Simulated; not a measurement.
Reactions of `O[SiH](F)[SiH2]Br`.

Computed with an electronic-structure code on PBE0-D4/def2-TZVP structures; ΔE is electronic, products minus reactants. CCSD(T)/CBS adds triple-zeta CCSD(T) − MP2 to the extrapolated MP2 energy (def2 sets, frozen cores). This one scheme is used for every species. Functionals use def2-TZVPP. For Br, Ge outer-core shells are correlated without core-valence functions, which leaves a few kJ/mol of doubt a bond. Scalar relativity is left out up to krypton. One conformer a species, not always the lowest.

| reaction | CCSD(T)/CBS(def2) (eV) |
| --- | --- |
| `O[SiH](F)[SiH2]Br` + HCl → `Cl[SiH2]Br` + `O[SiH2]F` | -1.08 |
| `O[SiH](F)[SiH2]Br` + H–F → `O[SiH](F)[SiH2]F` + HBr | -0.20 |
| `O[SiH](F)[SiH2]Br` + CH₃OH → `CO[SiH](O)F` + `[SiH3]Br` | -1.37 |
| `O[SiH](F)[SiH2]Br` + `[CH3][Ge][Cl]` → `C[SiH2][SiH](O)F` + `[Cl][Ge][Br]` | ? |
| `O[SiH](F)[SiH2]Br` + H₂O → `O[SiH2][SiH](O)F` + HBr | 0.19 |
| `O[SiH](F)[SiH2]Br` + `C[SiH](O)O` → `C[Si@H](O)O[Si@@H](O)F` + `[SiH3]Br` | -1.61 |
| `O[SiH](F)[SiH2]Br` + `C[SiH](O)N[SiH2]O` → `C[Si@H](O)N[Si@@H](O)F` + `O[SiH2][SiH2]Br` | ? |
| `O[SiH](F)[SiH2]Br` + `CN[SiH3]` → `C[SiH2]Br` + `O[SiH](F)N[SiH3]` | -1.94 |
| `O[SiH](F)[SiH2]Br` + `O[SiH3]` → `[SiH3]O[SiH2]Br` + `O[SiH2]F` | ? |
| `O[SiH](F)[SiH2]Br` → `O[Si]F` + `[SiH3]Br` | 1.32 |

Problem. Fill in the missing values. (An estimate is asked.)

Solution. Computed: `O[SiH](F)[SiH2]Br` + `[CH3][Ge][Cl]` → `C[SiH2][SiH](O)F` + `[Cl][Ge][Br]`: -0.48 eV; `O[SiH](F)[SiH2]Br` + `C[SiH](O)N[SiH2]O` → `C[Si@H](O)N[Si@@H](O)F` + `O[SiH2][SiH2]Br`: -0.19 eV; `O[SiH](F)[SiH2]Br` + `O[SiH3]` → `[SiH3]O[SiH2]Br` + `O[SiH2]F`: -1.34 eV.

Largest T1 diagnostic: 0.015, for `O[Si]F`.

Wall-clock times of runs on species here (2 to 15 atoms): PBE0-D4/def2-TZVPP single point (26 runs), 0.15 to 10 s each on 2 to 4 threads, plus one NVIDIA H100 GPU for 3 of the runs; PBE0-D4/def2-TZVP vibrational analysis (22 runs), 0.8 s to 4.6 min each on 2 to 4 threads, plus one NVIDIA H100 GPU for one of the runs. They ran on various AMD EPYC and Arm Neoverse processors (where recorded). Some hosts and some GPUs were shared, so the times are rough. The program was a development build.
